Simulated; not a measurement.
A geometry optimisation was started from the structure below. [Al(Et)2]+ (intended: SMILES C[CH2][Al+][CH2]C), every atom displaced at random, sigma 0.10 A.

```xyz
15

Al    -0.1442     0.0679     0.2580
C      1.7149    -0.8812     0.9147
C      1.6179    -2.3158     0.7520
H      1.7363    -0.5980     2.0184
H      2.2913    -0.3865     0.6699
H      1.6227    -2.5136    -0.4852
H      0.6848    -2.6727     1.1404
H      2.5252    -2.6600     1.1210
C     -1.8036     0.8404    -0.4911
C     -1.5228     2.5393    -0.9912
H     -2.6365     0.8547     0.3292
H     -2.0066     0.0761    -1.4747
H     -0.5237     2.2885    -1.8626
H     -1.1368     2.8186    -0.3899
H     -2.4188     2.5422    -1.5088
```
Charge +1, spin multiplicity 1.

Question: What does the optimisation end at, by PBE0/def2-TZVP, restricted?

Answer: After 9 energy evaluations the energy has fallen by 226.5 kcal/mol and the intended bonds are there. Against the start: Newly counted as bonds: C10–H13 (1.35 → 1.09 Å). The end point (C2): very flat minimum (lowest mode 2i cm⁻¹; its symmetry is not resolved).

Final geometry:
Bonds (Å): Al1–C2 1.927, Al1–C9 1.927, C2–C3 1.536, C2–H4 1.097, C2–H5 1.097, C3–H6 1.091, C3–H7 1.091, C3–H8 1.091, C9–C10 1.536, C9–H11 1.097, C9–H12 1.097, C10–H13 1.091, C10–H14 1.091, C10–H15 1.091; angles (°): C2–Al1–C9 179.3, Al1–C2–C3 114.7, Al1–C2–H4 106.6, Al1–C2–H5 106.5, C3–C2–H4 111.3, C3–C2–H5 111.3, H4–C2–H5 105.8, C2–C3–H6 112.4, C2–C3–H7 112.3, C2–C3–H8 109.2, H6–C3–H7 108.2, H6–C3–H8 107.2, H7–C3–H8 107.2, Al1–C9–C10 114.7, Al1–C9–H11 106.6, Al1–C9–H12 106.5, C10–C9–H11 111.3, C10–C9–H12 111.3, H11–C9–H12 105.8, C9–C10–H13 112.4, C9–C10–H14 112.3, C9–C10–H15 109.2, H13–C10–H14 108.2, H13–C10–H15 107.2, H14–C10–H15 107.3.

Another start, with the positions of Al1 and C9 exchanged, ends 3.86 kcal/mol lower at this level as a different isomer, the methyl(n-propyl)aluminium cation [CH3–Al–CH2CH2CH3]+ (bonds 2 Al–C, 2 C–C, 10 C–H; C1). Bonds are judged by distance (1.2 times the sum of covalent radii, 1.32 for bridging hydrogen, 1.5 where pieces are held stiffly; atoms across a flat four-ring of two O, N, S or halogen bridges, and doubly bridged s-block atoms, are not joined).
